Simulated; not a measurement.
Values are calculated unless marked as measured or tabulated.
The hassium ion Hs13+, 95 electrons, occupied as [Rn] 5f9 (the NIST ground configuration). Code: a radial shooting solver on a logarithmic mesh with Libxc functionals. Model: Dirac Kohn-Sham, LDA (Slater exchange, Perdew-Wang correlation), spin-unpolarised, spherical densities, finite nucleus; open shells fill j = l - 1/2 first; Fermi nuclear charge, rms radius 5.97 fm (estimated from 0.836 A^(1/3) + 0.57 fm).

Unscreened Slater integrals over Kohn-Sham orbitals (hartree). Large and small components are both included.

\begin{tabular}{lr}
integral & value \\ \hline
F0(6p3/2,6p3/2) & 0.77615 \\
F2(6p3/2,6p3/2) & 0.42895 \\
F0(6p3/2,5f7/2) & 0.90017 \\
F2(6p3/2,5f7/2) & 0.37219 \\
G2(6p3/2,5f7/2) & 0.16085 \\
G4(6p3/2,5f7/2) & 0.13480 \\
F0(6p3/2,5f5/2) & 0.90376 \\
F2(6p3/2,5f5/2) & 0.36781 \\
G2(6p3/2,5f5/2) & 0.15299 \\
G4(6p3/2,5f5/2) & 0.12935 \\
F0(6p3/2,6p1/2) & 0.82525 \\
G2(6p3/2,6p1/2) & 0.40002 \\
F0(5f7/2,5f7/2) & 1.2213 \\
F2(5f7/2,5f7/2) & 0.62973 \\
F4(5f7/2,5f7/2) & 0.42319 \\
F6(5f7/2,5f7/2) & 0.31589 \\
F0(5f7/2,5f5/2) & 1.2322 \\
F2(5f7/2,5f5/2) & 0.63472 \\
F4(5f7/2,5f5/2) & 0.42643 \\
G2(5f7/2,5f5/2) & 0.63289 \\
G4(5f7/2,5f5/2) & 0.42540 \\
G6(5f7/2,5f5/2) & 0.31756 \\
F0(5f7/2,6p1/2) & 1.0007 \\
G4(5f7/2,6p1/2) & 0.21280 \\
F0(5f5/2,5f5/2) & 1.2435 \\
F2(5f5/2,5f5/2) & 0.64031 \\
F4(5f5/2,5f5/2) & 0.43024 \\
F0(5f5/2,6p1/2) & 1.0057 \\
G2(5f5/2,6p1/2) & 0.26242 \\
F0(6p1/2,6p1/2) & 0.89294 \\
\end{tabular}

Cost: the run behind this needed 0.2 s on one thread (processor not recorded).
